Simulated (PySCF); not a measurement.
## Broadened absorption spectrum of 2-(ethylthio)butane

Species: 2-(ethylthio)butane, C₆H₁₄S.
SMILES: `CCS[C@H](C)CC`

Method: PySCF, TDDFT PBE0/def2-SVPD, vertical, gas phase, core orbitals frozen in the response. Isolated species at its GFN2-xTB geometry (one conformer only). Torsions of this conformer, `[CH3:1][CH2:2][S:3][C@H:4]([CH3:5])[CH2:6][CH3:7]`: C1–C2–S3–C4 -79°, C2–S3–C4–C5 -94°, S3–C4–C6–C7 -67°.

Each state is given a Gaussian of 0.5 eV full width at half maximum, with ε(max) = 2.175×10⁸ f / Δν̃ (Δν̃ the width in cm⁻¹). The width is an assumption, not a result. The curve ends short of the highest state used, and states not computed would add to its high-energy end.

```tsv
E (eV)	ε (L mol⁻¹ cm⁻¹)
4.54	0
4.60	0
4.65	0
4.71	1
4.77	1
4.83	3
4.88	5
4.94	8
5.00	12
5.06	18
5.11	24
5.17	35
5.23	53
5.29	85
5.34	129
5.40	216
5.46	354
5.52	553
5.57	766
5.63	1064
5.69	1378
5.75	1662
5.80	1845
5.86	1974
5.92	1996
5.98	1926
6.03	1819
6.09	1661
6.15	1501
6.21	1357
```

Problem. Locate the maxima and give the states behind the curve.

Solution. 210 nm (5.90 eV), ε about 2000, made up of S2 (83%) and S3 (15%) (ε in L mol⁻¹ cm⁻¹; maxima over ε = 5, shares over 10%). The states used: S1 5.29 eV (f 0.0005); S2 5.85 eV (f 0.032); S3 6.17 eV (f 0.013); S4 6.38 eV (f 0.0048); S5 6.63 eV (f 0.010); S6 6.81 eV (f 0.013).

Problem. Coming from long wavelengths, where does ε first pass 100 L mol⁻¹ cm⁻¹?

Solution. At about 233 nm (5.31 eV), 0.02 eV above S1.

Problem. On this curve, what absorbance would a 10⁻⁵ mol/L sample give at 222 nm over a 1 cm path?

Solution. 222 nm is 5.585 eV, where ε is about 840 L mol⁻¹ cm⁻¹, so A = ε c l ≈ 0.0084 (Beer–Lambert, with the gas-phase spectrum and the assumed width).

Problem. What would ε be at 5.90 eV, the highest of these maxima, with half the width (0.25 eV)?

Solution. About 3090 L mol⁻¹ cm⁻¹ against 2000, a factor of about 1.5; a lone state at its own centre would give exactly 2.

Run time: a run of the TDDFT PBE0/def2-SVPD calculation behind this (21 atoms in its input) needed 40 s of wall time on one thread of Intel Xeon 6975P-C, with a peak memory of 1 GiB. The host was shared with other jobs, which can slow a run.
